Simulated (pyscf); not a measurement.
H₃C–Zr(Cl)(Cl)–Cl -> Cl–CH₂–ZrH(Cl)–Cl, a concerted two-bond exchange (singlet surface; C–H, Cl–Zr broken, C–Cl, H–Zr formed). PySCF, gas phase, ωB97X-D3(BJ)/def2-SVP geometries. Energies in eV from the reactant's lowest minimum found.

Small-basis levels: PySCF, no dispersion term, spherical d functions. 

### Question
In single points MP2/6-31G*+LANL2DZ puts the saddle at 3.37 eV and the reaction energy at +2.79 eV. Should these be trusted to within a few kcal/mol? Compare with ωB97M-D3(BJ)/def2-TZVP.

### Answer
ωB97M-D3(BJ)/def2-TZVP gives ΔE‡ = 3.05 eV and ΔE = +2.59 eV. MP2/6-31G*+LANL2DZ lies 0.32 eV over it in the barrier and 0.20 eV over it in the reaction energy, so on this step it does not hold to within 0.13 eV. ωB97M-D3(BJ)/def2-TZVP has limits of its own. What is counted as broken (Cl–Zr) persists as a longer contact within the product, which is a single molecule. Cl–CH₂–ZrH(Cl)–Cl is closed by a dative Cl–Zr contact. One saddle was located; it need not be the lowest between these sides. Zr carries the def2 core potential at the def2 levels and that of LANL2DZ in the MP2 run, without spin-orbit coupling.
